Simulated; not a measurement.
Program: an electronic-structure code.

Input file:

```yaml
crystal:
  periodic: [false, false, false]
  atoms:
    - { symbol: Zr, position_ang: [-0.254267, 0.412919, -0.018667] }
    - { symbol: O, position_ang: [-0.705178, 0.56737, 1.814071] }
    - { symbol: H, position_ang: [-0.887263, 0.597927, 2.764459] }
    - { symbol: Cl, position_ang: [2.045324, 0.811101, -0.336448] }
    - { symbol: Cl, position_ang: [-1.460735, 2.057179, -1.186703] }
    - { symbol: Cl, position_ang: [-0.886308, -1.700521, -0.858634] }
    - { symbol: Si, position_ang: [1.767617, -2.917682, 1.35003] }
    - { symbol: H, position_ang: [0.763224, -4.032279, 1.303535] }
    - { symbol: H, position_ang: [2.363091, -2.688236, -0.006758] }
    - { symbol: H, position_ang: [2.853666, -3.25672, 2.332312] }
    - { symbol: H, position_ang: [1.084528, -1.659159, 1.820903] }
magnetization:
  spin_polarized: true
  initial_magnetization: 1
basis:
  gaussian: { orbitals: def2-SVP }
hamiltonian:
  xc: pbe
  dispersion: d4
neb:
  order_check: false
  images: 7
  f_tol: 0.05
  max_iterations: 8
  spring: 0.1
  final_atoms:
    - { symbol: Zr, position_ang: [0.26271067, -0.24037909, -0.21656886] }
    - { symbol: O, position_ang: [0.47569694, 0.14496617, 2.06844193] }
    - { symbol: H, position_ang: [-0.37438259, 0.34358491, 2.51223447] }
    - { symbol: Cl, position_ang: [2.03071962, 1.23354313, -0.66404539] }
    - { symbol: Cl, position_ang: [-1.9405026, 0.49424987, 0.33985221] }
    - { symbol: Cl, position_ang: [-0.08662371, -1.44825466, -2.19394288] }
    - { symbol: Si, position_ang: [1.22126375, -2.57457812, 0.90128891] }
    - { symbol: H, position_ang: [0.11673818, -3.5910409, 1.10137774] }
    - { symbol: H, position_ang: [2.3776652, -3.28852429, 0.24635374] }
    - { symbol: H, position_ang: [1.69063764, -2.28066981, 2.33588562] }
    - { symbol: H, position_ang: [0.90977591, -0.6009982, 2.54722251] }
  initial_path:
    images:
      - { positions_ang: [[-0.254267, 0.412919, -0.018667], [-0.705178, 0.56737, 1.814071], [-0.887263, 0.597927, 2.764459], [2.045324, 0.811101, -0.336448], [-1.460735, 2.057179, -1.186703], [-0.886308, -1.700521, -0.858634], [1.767617, -2.917682, 1.35003], [0.763224, -4.032279, 1.303535], [2.363091, -2.688236, -0.006758], [2.853666, -3.25672, 2.332312], [1.084528, -1.659159, 1.820903]] }
      - { positions_ang: [[-0.18892632, 0.30704545, -0.0187186], [-0.5275129, 0.43332769, 1.96074461], [-0.89193218, 0.38874455, 2.7588367], [2.12999564, 0.59844792, -0.46636455], [-1.38722478, 2.05241177, -1.1136154], [-0.96266873, -1.79384101, -0.84981941], [1.70351357, -2.76575731, 1.24741415], [0.74373627, -3.9015876, 1.18702825], [2.45082608, -2.63560818, 0.02724231], [2.61275556, -2.96701482, 2.3326005], [1.0011368, -1.52426946, 1.91275145]] }
      - { positions_ang: [[-0.12358564, 0.2011719, -0.0187702], [-0.3498478, 0.29928538, 2.10741823], [-0.89660137, 0.1795621, 2.75321439], [2.21466728, 0.38579485, -0.59628111], [-1.31371456, 2.04764455, -1.04052781], [-1.03902945, -1.88716102, -0.84100481], [1.63941015, -2.61383263, 1.1447983], [0.72424854, -3.77089621, 1.0705215], [2.53856116, -2.58298035, 0.06124262], [2.37184511, -2.67730963, 2.332889], [0.91774559, -1.38937993, 2.0045999]] }
      - { positions_ang: [[-0.05824496, 0.09529834, -0.01882179], [-0.1721827, 0.16524307, 2.25409184], [-0.90127055, -0.02962035, 2.74759209], [2.29933892, 0.17314177, -0.72619766], [-1.24020434, 2.04287732, -0.96744021], [-1.11539018, -1.98048103, -0.83219022], [1.57530672, -2.46190794, 1.04218245], [0.7047608, -3.64020481, 0.95401474], [2.62629624, -2.53035253, 0.09524293], [2.13093467, -2.38760445, 2.3331775], [0.83435439, -1.25449039, 2.09644834]] }
      - { positions_ang: [[0.00709572, -0.01057521, -0.01887339], [0.0054824, 0.03120076, 2.40076546], [-0.90593974, -0.2388028, 2.74196978], [2.38401055, -0.03951131, -0.85611422], [-1.16669413, 2.03811009, -0.89435261], [-1.19175091, -2.07380104, -0.82337563], [1.51120329, -2.30998326, 0.93956659], [0.68527307, -3.50951342, 0.83750799], [2.71403132, -2.47772471, 0.12924323], [1.89002422, -2.09789927, 2.333466], [0.75096318, -1.11960085, 2.18829679]] }
      - { positions_ang: [[0.07099946, -0.06802618, -0.06829726], [0.12303603, 0.05964211, 2.31768458], [-0.77305045, -0.09320588, 2.68453595], [2.29568782, 0.2787523, -0.80809701], [-1.36014625, 1.65214504, -0.58580141], [-0.91546911, -1.91741445, -1.16601744], [1.43871841, -2.37613197, 0.92999717], [0.54313935, -3.52989529, 0.90347543], [2.62993979, -2.6804246, 0.15852086], [1.84017758, -2.1435919, 2.3340709], [0.79066636, -0.98995019, 2.27802822]] }
      - { positions_ang: [[0.1349032, -0.12547715, -0.11772113], [0.24058967, 0.08808347, 2.2346037], [-0.64016116, 0.05239105, 2.62710213], [2.20736509, 0.59701591, -0.7600798], [-1.55359836, 1.26617998, -0.2772502], [-0.63918731, -1.76102785, -1.50865926], [1.36623352, -2.44228069, 0.92042775], [0.40100563, -3.55027716, 0.96944287], [2.54584826, -2.8831245, 0.18779849], [1.79033093, -2.18928454, 2.33467581], [0.83036954, -0.86029953, 2.36775965]] }
      - { positions_ang: [[0.19880693, -0.18292812, -0.16714499], [0.3581433, 0.11652482, 2.15152282], [-0.50727187, 0.19798798, 2.5696683], [2.11904235, 0.91527952, -0.7120626], [-1.74705048, 0.88021493, 0.031301], [-0.36290551, -1.60464125, -1.85130107], [1.29374864, -2.50842941, 0.91085833], [0.2588719, -3.57065903, 1.0354103], [2.46175673, -3.08582439, 0.21707611], [1.74048428, -2.23497717, 2.33528071], [0.87007273, -0.73064887, 2.45749108]] }
      - { positions_ang: [[0.26271067, -0.24037909, -0.21656886], [0.47569694, 0.14496617, 2.06844193], [-0.37438259, 0.34358491, 2.51223447], [2.03071962, 1.23354313, -0.66404539], [-1.9405026, 0.49424987, 0.33985221], [-0.08662371, -1.44825466, -2.19394288], [1.22126375, -2.57457812, 0.90128891], [0.11673818, -3.5910409, 1.10137774], [2.3776652, -3.28852429, 0.24635374], [1.69063764, -2.28066981, 2.33588562], [0.90977591, -0.6009982, 2.54722251]] }
```

Command:

```bash
$ dft run input.yaml --threads 4 --pin off --max-ram 5120MiB --backend cpu --events-out ev --progress --plain --runs-dir out
```

Task: Does this input run?

Result: The program refused the input.

```
Error: a molecule whose nuclei and cores have a total charge of 90 cannot have a net charge of 0 together with 1 unpaired electrons
```

The PBE-D4/def2-SVP path search behind this (11 atoms in its input) lasted 0.03 s of wall time on 4 threads of Arm Neoverse V2. The host was shared, so the time is rough. The program was a development build.
